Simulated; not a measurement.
Species: the nobelium ion No43+. Configuration: [Kr] 4d10 4f13 (the NIST ground configuration).

Calculated with a radial shooting solver on a logarithmic mesh with Libxc functionals: scalar-relativistic Kohn-Sham, BLYP, spin-polarised, spherical densities, finite nucleus; open shells are filled with parallel spins first (spin-orbit coupling, left out, can overturn this in heavy ions); Fermi nuclear charge, rms radius 5.9 fm (estimated from 0.836 A^(1/3) + 0.57 fm).

Energy parts (hartree):
| part | energy |
|---|---|
| total | -35517.5810 |
| kinetic | 44096.5886 |
| electron-nucleus | -88283.7868 |
| Hartree | 9176.4512 |
| exchange-correlation | -506.8341 |

Orbitals (lengths in bohr, moments of r in powers of bohr; <r^-3> diverges for s and p1/2):
| orbital | occ. | eigenvalue (hartree) | <r^-3> |
|---|---|---|---|
| 1s down | 1 | -5571.460 | - |
| 1s up | 1 | -5571.460 | - |
| 2s up | 1 | -1133.736 | - |
| 2s down | 1 | -1133.734 | - |
| 2p up | 3 | -914.8667 | 74820 |
| 2p down | 3 | -914.8645 | 74820 |
| 3s up | 1 | -338.2334 | - |
| 3s down | 1 | -338.1791 | - |
| 3p up | 3 | -278.7301 | 19030 |
| 3p down | 3 | -278.6699 | 19040 |
| 3d up | 5 | -235.4089 | 1903 |
| 3d down | 5 | -235.3615 | 1903 |
| 4s up | 1 | -131.1728 | - |
| 4s down | 1 | -131.0912 | - |
| 4p up | 3 | -111.3682 | 5530 |
| 4p down | 3 | -111.2940 | 5526 |
| 4d up | 5 | -94.61090 | 524.4 |
| 4d down | 5 | -94.53768 | 523.9 |
| 4f up | 7 | -78.33284 | 125.4 |
| 4f down | 6 | -78.24723 | 125.3 |

The highest occupied level is 4f down at -2129.2 eV. The density falls to 0.001 e/bohr^3 at r = 0.93 bohr. For comparison, the ionisation energy in NIST's Atomic Spectra Database is 2010 eV (theoretical). In exact Kohn-Sham theory the highest level is minus the ionisation energy, but local and semilocal functionals leave it too shallow, through self-interaction and a potential that decays too fast; potentials with the right tail come closer. Spin moment in Bohr magnetons: 1. The spin density at the nucleus is -38.16 e/bohr^3 (1s 0.08, 2s -8.21, 3s -73.32, 4s 43.30). The electron density at the nucleus is 1.633e+07 e/bohr^3 (large components only).

The calculation behind this took 0.28 s of wall time on one thread (processor not recorded).
